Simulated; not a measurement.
All-electron atom: No70+ in [Ar] 3d10 4s2 4p2 (the NIST ground configuration). Method: Dirac Kohn-Sham, exchange-only PBE, spin-unpolarised, spherical densities, finite nucleus; open shells fill j = l - 1/2 first; Fermi nuclear charge, rms radius 5.9 fm (estimated from 0.836 A^(1/3) + 0.57 fm); computed with a radial shooting solver on a logarithmic mesh with Libxc functionals.

Radial electron density D(r) = 4 pi r^2 rho(r):

r (bohr),D(r) (e/bohr)
0.0005558,20.11
0.0007009,26.91
0.000891,35.97
0.001124,47.04
0.001429,61.18
0.001802,77.52
0.00229,96.88
0.002888,117.1
0.003672,137.7
0.00463,154.9
0.005886,166.5
0.007483,169.3
0.009437,163.1
0.012,151.7
0.01513,144.2
0.01923,149.6
0.02426,169.2
0.03083,191.4
0.03889,194.2
0.04943,171.9
0.06234,151.0
0.07925,158.9
0.09995,175.6
0.1271,152.1
0.1602,95.00
0.2037,50.74
0.2569,29.17
0.3266,11.57
0.4118,2.225
0.5236,0.1428
0.6603,0.002883

D(r) has 3 maxima, at r = 0.00708, 0.0356, 0.102 bohr, and minima at 0.0157, 0.0659 bohr, inside which lie 2.16, 10.78 electrons.

Time and hardware: the calculation behind this took 0.09 s of wall time on one thread (processor not recorded).
